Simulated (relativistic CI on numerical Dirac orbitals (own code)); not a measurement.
Computed by Dirac-Coulomb-Breit CI, KLI orbitals optimised for each configuration, model QED (radiative potential, 1s self-energy scaled to tabulated hydrogen-like ionisation energies), unscaled Slater integrals (own radial code, finite nucleus).

Configuration list (outside the closed core [Ne]): 3s2 3p6 3d10, 3s2 3p6 3d9 4s, 3s2 3p6 3d9 4p, 3s2 3p6 3d9 4d, 3s2 3p5 3d10 4s, 3s2 3p6 3d9 4f, 3s2 3p5 3d10 4p, 3s2 3p6 3d8 4s2, 3s2 3p5 3d10 4d, 3s2 3p6 3d8 4s 4p, 3s 3p6 3d10 4s, 3s2 3p6 3d9 5s, 3s2 3p5 3d10 4f, 3s2 3p6 3d8 4s 4d, 3s2 3p6 3d8 4p2, 3s2 3p6 3d9 5p, 3s2 3p5 3d9 4s2, 3s2 3p6 3d8 4p 4d, 3s 3p6 3d10 4p, 3s2 3p6 3d9 5d, 3s2 3p6 3d9 5f, 3s2 3p5 3d9 4s 4p, 3s2 3p6 3d9 5g, 3s2 3p6 3d8 4d2, 3s 3p6 3d10 4d, 3s2 3p5 3d9 4s 4d, 3s2 3p5 3d9 4p2, 3s2 3p4 3d10 4s2, 3s 3p6 3d9 4s2, 3s2 3p5 3d10 5s, 3s2 3p6 3d9 6s, 3s 3p6 3d10 4f, 3s2 3p5 3d9 4p 4d, 3s2 3p6 3d9 6p, 3s2 3p5 3d10 5p, 3s2 3p6 3d9 6d. Levels of other configurations are missing.

At this charge energies of transitions that change n are usually good to better than 1 %, and those within a shell (Δn = 0) to a few per cent.

Outline of the computed level scheme of Pa LXIV. Lowest level of each configuration: 3s2 3p6 3d10 1S_0 at 0.00 eV; 3s2 3p6 3d9 4s 3D_3 at 2625.12 eV; 3s2 3p6 3d9 4p 3P°_2 at 2766.77 eV; 3s2 3p6 3d9 4d 3P_1 at 3273.28 eV; 3s2 3p5 3d10 4s 3P°_2 at 3319.08 eV; 3s2 3p5 3d10 4p 3D_2 at 3459.46 eV; 3s2 3p6 3d9 4f 3P°_0 at 3544.51 eV.

Some strong electric-dipole decays among the lowest 45 levels: 3s2 3p5 3d10 4s 1P°_1 → 3s2 3p6 3d10 1S_0 (6.7e+13 s⁻¹); 3s2 3p6 3d9 4p 1P°_1 → 3s2 3p6 3d10 1S_0 (3.7e+13 s⁻¹); 3s2 3p6 3d9 4p 3D°_1 → 3s2 3p6 3d10 1S_0 (2.4e+13 s⁻¹); 3s2 3p5 3d10 4s 1P°_1 → 3s2 3p6 3d9 4s 1D_2 (4.4e+12 s⁻¹); 3s2 3p5 3d10 4s 3P°_2 → 3s2 3p6 3d9 4s 3D_3 (4.0e+12 s⁻¹); 3s2 3p6 3d9 4d 3G_3 → 3s2 3p6 3d9 4p 3F°_2 (3.8e+12 s⁻¹); 3s2 3p6 3d9 4d 3G_4 → 3s2 3p6 3d9 4p 3F°_3 (3.7e+12 s⁻¹); 3s2 3p6 3d9 4d 3P_1 → 3s2 3p6 3d9 4p 3P°_2 (3.2e+12 s⁻¹).

LS names give the leading component of a level, which can be under half, so a name can repeat, a term be missing and a line seem to break the LS rules.

Timing: the calculation behind this took 3.7 s of wall time on one thread (processor not recorded).
